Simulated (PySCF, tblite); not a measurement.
Isomers of C3H7ClO3Si, one GFN2-xTB conformer each. Single-point energies are computed at PBE0/pcSseg-1 (PySCF, gas phase, no added dispersion term), electronic only.

Question: Rank them by PBE0/pcSseg-1 energy, lowest first (kcal/mol).
A. `[OH:1][Si@H:2]1[O:3][CH2:4][C@@H:5]([Cl:6])[CH2:7][O:8]1` with H–O1–Si2–O3 -59°, O1–Si2–O3–C4 149°, Si2–O3–C4–C5 -43°, O3–C4–C5–Cl6 -65°, C4–C5–C7–O8 -56°
B. `[Cl:1][Si@H:2]1[O:3][CH2:4][CH2:5][O:6][CH2:7][O:8]1` with Cl1–Si2–O3–C4 165°, Si2–O3–C4–C5 -45°, O3–C4–C5–O6 66°, C4–C5–O6–C7 -105°
C. `[CH3:1][O:2][C@@H:3]1[CH2:4][O:5][Si@H:6]([Cl:7])[O:8]1` with C1–O2–C3–C4 -178°, O2–C3–C4–O5 -103°, C3–C4–O5–Si6 -15°, C4–O5–Si6–Cl7 126°, O5–Si6–O8–C3 5°

Answer: A (0.0), B (4.6), C (7.9).

As drawn, the lowest has an O–H bond, which the highest lacks. GFN2-xTB itself gives, in the same order: 0.0, 2.1, 5.4. Both levels put the same isomer lowest; measured from each level's own lowest isomer, the values differ by up to 2.5 kcal/mol (CO[C@@H]1CO[Si@H](Cl)O1: 5.4 against 7.9).

Which frontier levels, dipoles and rotational constants go with these structures?

```csv
SMILES,"HOMO (eV, PBE0/pcSseg-1)",LUMO (eV),dipole (D),"A, B, C (MHz)"
O[Si@H]1OC[C@@H](Cl)CO1,-8.30,0.70,2.85,"2347, 1109, 1104"
Cl[Si@H]1OCCOCO1,-8.11,1.32,3.14,"2816, 1106, 860.3"
CO[C@@H]1CO[Si@H](Cl)O1,-8.06,0.95,2.18,"2343, 1077, 866.9"
```

What happens when harmonic zero-point energies from GFN2-xTB frequencies are added?

| SMILES | ZPE (kcal/mol) | electronic (kcal/mol) | with ZPE (kcal/mol) |
| --- | --- | --- | --- |
| O[Si@H]1OC[C@@H](Cl)CO1 | 65.7 | 0.0 | 0.0 |
| Cl[Si@H]1OCCOCO1 | 66.6 | 4.6 | 5.5 |
| CO[C@@H]1CO[Si@H](Cl)O1 | 66.0 | 7.9 | 8.3 |

The zero-point energies span 0.9 kcal/mol. The order is unchanged.

As an exercise, what shares would exp(−E/RT) give at 2000 K from these electronic energies alone (no entropy, no degeneracies)?

RT = 3.974 kcal/mol: O[Si@H]1OC[C@@H](Cl)CO1 69.0 %, Cl[Si@H]1OCCOCO1 21.7 %, CO[C@@H]1CO[Si@H](Cl)O1 9.3 %.

Wall time of the runs with 15 atoms in the input: PBE0/pcSseg-1 NMR shielding in PySCF (3 runs), 55 to 67 s each. They ran on one thread of Arm Neoverse N1. The times give a sense of scale. The hosts were shared with other jobs, which can slow a run.
